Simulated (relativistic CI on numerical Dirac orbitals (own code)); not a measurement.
Calculated at this level of theory: Dirac-Coulomb-Breit CI, separate exchange-only KLI orbitals for each configuration, model QED, unscaled Slater integrals (own radial code, finite nucleus).

CI space (outside the closed core [Ne]): 3s2.3p6.3d5, 3s2.3p5.3d6, 3s2.3p4.3d7, 3s.3p6.3d6, 3p6.3d7, 3s.3p5.3d7, 3s2.3p6.3d4.4s, 3s2.3p6.3d4.4p, 3s2.3p4.3d6.4s, 3s2.3p6.3d4.4d, 3s2.3p5.3d5.4s, 3s2.3p6.3d4.4f, 3s2.3p4.3d6.4p, 3s2.3p5.3d5.4p, 3s2.3p6.3d3.4s2, 3s.3p5.3d6.4s, 3s2.3p6.3d3.4s.4p, 3s.3p5.3d6.4p, 3s2.3p6.3d4.5s, 3s2.3p5.3d4.4s2, 3p6.3d6.4s, 3p6.3d5.4s2. Levels of other configurations are missing.

At this charge energies of transitions that change n are usually good to better than 1 %, and those within a shell (Δn = 0) to a few per cent.

Outline of the computed level scheme of Rf LXXXII. Lowest level of each configuration: 3s2.3p6.3d5 2D_5/2 at 0.00 eV; 3s2.3p5.3d6 4G°_11/2 at 835.28 eV.

Some strong electric-dipole decays among the lowest 45 levels: 3s2.3p5.3d6 2D°_5/2 → 3s2.3p6.3d5 2D_5/2 (8.7e+12 s⁻¹); 3s2.3p5.3d6 2P°_3/2 → 3s2.3p6.3d5 2D_5/2 (7.4e+12 s⁻¹); 3s2.3p5.3d6 4D°_7/2 → 3s2.3p6.3d5 2D_5/2 (2.5e+12 s⁻¹); 3s2.3p5.3d6 4D°_7/2 → 3s2.3p6.3d5 2D_5/2 (7.5e+11 s⁻¹); 3s2.3p5.3d6 2P°_3/2 → 3s2.3p6.3d5 2D_5/2 (1.3e+11 s⁻¹); 3s2.3p5.3d6 2P°_1/2 → 3s2.3p6.3d5 4D_3/2 (4.8e+10 s⁻¹); 3s2.3p5.3d6 2D°_5/2 → 3s2.3p6.3d5 4G_7/2 (4.2e+10 s⁻¹); 3s2.3p5.3d6 4G°_11/2 → 3s2.3p6.3d5 2H_11/2 (3.9e+10 s⁻¹).

LS names give the leading component of a level, which can be under half, so a name can repeat, a term be missing and a line seem to break the LS rules.

The run behind this took 22 s of wall time on one thread (processor not recorded).
